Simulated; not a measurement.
Results of a calculation; reference values are marked as such.
Question: Valence configurations of Db I (all share [Rn]). Code: a radial shooting solver on a logarithmic mesh with Libxc functionals. Model: scalar-relativistic Kohn-Sham, r2SCAN, spin-unpolarised, spherical densities, finite nucleus; meta-GGA in the generalised Kohn-Sham scheme; Fermi nuclear charge, rms radius 5.96 fm (estimated from 0.836 A^(1/3) + 0.57 fm). Order these by energy: 5f14 6d3.5 7s0.5 7p1; 5f14 6d4 7s1; 5f12 6d5 7s1 7p1; 5f14 6d5; 5f13 6d3 7s2 7p1; 5f13.5 6d2 7s2 7p1.5; 5f14 6d3 7s1 7p1; 5f14 6d3 7s2; 5f13 6d4 7s2; 5f14 6d2 7s2 7p1.

Answer: From the lowest, in eV above it: 5f14 6d3 7s2 0.000; 5f14 6d2 7s2 7p1 2.431; 5f14 6d4 7s1 3.660; 5f14 6d3 7s1 7p1 5.607; 5f14 6d3.5 7s0.5 7p1 7.215; 5f14 6d5 7.301; 5f13.5 6d2 7s2 7p1.5 16.053; 5f13 6d4 7s2 23.399; 5f13 6d3 7s2 7p1 26.882; 5f12 6d5 7s1 7p1 57.512. NIST lists [Rn] 5f14 6d3 7s2 as the ground configuration; this level of theory agrees among the configurations tried. The energies are those of spherical spin-averaged densities, not of single terms.

Timing: 10 timed runs behind this took 0.13 to 0.16 s of wall time each (median 0.14 s), on one thread (processor not recorded).
